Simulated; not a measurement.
Neutral francium inside a hard spherical wall (all orbitals vanish at R), configuration held at [Rn] 7s1 and not refilled when levels cross. Method: scalar-relativistic Kohn-Sham, PBE, spin-polarised, spherical densities, point nucleus; open shells are filled with parallel spins first (spin-orbit coupling, left out, can overturn this in heavy ions); computed with a radial shooting solver on a logarithmic mesh with Libxc functionals. Eigenvalues in eV for spin up, with the zero of energy where the potential of the charges vanishes at infinity; a dash marks a level that is unbound or too diffuse for the functional's potential to be trusted. A positive occupied level is held by the wall or, in an anion where self-interaction has pushed it up, behind a barrier. The pressure on the wall is -dE/dV.

R (bohr) = free: E (hartree) -24258.6047; kinetic (hartree) 27953.893; e(5d) -57.583; e(6s) -28.429; e(6p) -12.216; e(7s) -2.356; e(7p, empty) -0.725; e(6d, empty) -0.359; pressure (GPa) 0
R (bohr) = 20: E (hartree) -24258.6047; kinetic (hartree) 27953.893; e(5d) -57.582; e(6s) -28.428; e(6p) -12.215; e(7s) -2.355; e(7p, empty) -0.715; e(6d, empty) -0.350; pressure (GPa) < 0.0001
R (bohr) = 15: E (hartree) -24258.6045; kinetic (hartree) 27953.895; e(5d) -57.560; e(6s) -28.406; e(6p) -12.194; e(7s) -2.339; e(7p, empty) -0.615; e(6d, empty) -0.286; pressure (GPa) 0.00149
R (bohr) = 12: E (hartree) -24258.6030; kinetic (hartree) 27953.907; e(5d) -57.452; e(6s) -28.300; e(6p) -12.092; e(7s) -2.248; e(7p, empty) -0.302; e(6d, empty) -0.107; pressure (GPa) 0.0200
R (bohr) = 10: E (hartree) -24258.5977; kinetic (hartree) 27953.938; e(5d) -57.233; e(6s) -28.084; e(6p) -11.889; e(7s) -2.005; e(7p, empty) 0.324; e(6d, empty) 0.218; pressure (GPa) 0.114
R (bohr) = 7: E (hartree) -24258.5452; kinetic (hartree) 27954.174; e(5d) -56.274; e(6s) -27.170; e(6p) -11.054; e(7s) -0.214; e(7p, empty) 3.958; e(6d, empty) 1.783; pressure (GPa) 2.17
R (bohr) = 4: E (hartree) -24257.4760; kinetic (hartree) 27958.876; e(5d) -48.089; e(6s) -20.451; e(6p) -4.074; e(7s) 21.491; e(7p, empty) 35.506; e(6d, empty) 14.528; pressure (GPa) 214
R (bohr) = 3.5: E (hartree) -24256.3669; kinetic (hartree) 27963.398; e(5d) -42.795; e(6s) -15.981; e(6p) 1.395; e(7s) 37.986; e(7p, empty) 56.436; e(6d, empty) 23.553; pressure (GPa) 616
R (bohr) = 3: E (hartree) -24253.8117; kinetic (hartree) 27973.192; e(5d) -34.102; e(6s) -7.580; e(6p) 12.294; e(7s) 69.343; e(7p, empty) 94.370; e(6d, empty) 40.698; pressure (GPa) 2010
R (bohr) = 2.5: E (hartree) -24247.2438; kinetic (hartree) 27997.158; e(5d) -18.723; e(6s) 10.976; e(6p) 36.766; e(7s) 133.85; e(7p, empty) 169.33; e(6d, empty) 76.595; pressure (GPa) 7890
R (bohr) = 1.5: E (hartree) -24150.6748; kinetic (hartree) 28305.851; e(5d) 104.32; e(6s) 241.70; e(6p) 314.96; e(7s) 704.75; e(7p, empty) 791.75; e(6d, empty) 408.98; pressure (GPa) 310000

Run times: 11 timed runs behind this needed 0.33 to 0.39 s of wall time each (median 0.35 s), on one thread (processor not recorded).
